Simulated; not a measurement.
The numbers below are computed, except where a source is named.
These are the eigenvalues of the occupied orbitals of an atom or ion with whole-number occupations (Ry). Code: a radial shooting solver on a logarithmic mesh with Libxc functionals. Model: Dirac Kohn-Sham, PBE, spin-unpolarised, spherical densities, finite nucleus; Fermi nuclear charge, rms radius of each element as measured or else 0.836 A^(1/3) + 0.57 fm.

| orbital | eigenvalue |
|---|---|
| 1s1/2 | -8957.653 |
| 2s1/2 | -1687.077 |
| 2p1/2 | -1629.989 |
| 2p3/2 | -1316.825 |
| 3s1/2 | -429.0703 |
| 3p1/2 | -402.6311 |
| 3p3/2 | -330.0688 |
| 3d3/2 | -287.7732 |
| 3d5/2 | -273.2231 |
| 4s1/2 | -110.9202 |
| 4p1/2 | -98.83669 |
| 4p3/2 | -79.71429 |
| 4d3/2 | -60.37170 |
| 4d5/2 | -56.87735 |
| 4f5/2 | -31.43110 |
| 4f7/2 | -30.50347 |
| 5s1/2 | -25.07294 |
| 5p1/2 | -20.29047 |
| 5p3/2 | -15.65011 |
| 5d3/2 | -8.61488 |
| 5d5/2 | -7.92477 |
| 6s1/2 | -4.02975 |
| 6p1/2 | -2.65323 |
| 6p3/2 | -1.92803 |
| 7s1/2 | -0.65594 |
| 5f5/2 | -0.63193 |
| 5f7/2 | -0.55691 |

Which element is it, and in what charge state? The configuration may be excited. Open shells, if any, are shared by 2j + 1.

Answer. Z = 94, plutonium, charge +1: Pu+ in [Rn] 5f6 7s1. The list shows which subshells hold electrons but not how many an open one holds; the 1s level, -4478.8 hartree, gives Z - s = 94.6 by -(Z - s)^2/2, which with screening and relativity narrows Z to a few neighbours, and the depths of the outer levels then fix element, charge and occupations together.

Timing: the run behind this took 0.2 s of wall time on one thread (processor not recorded).
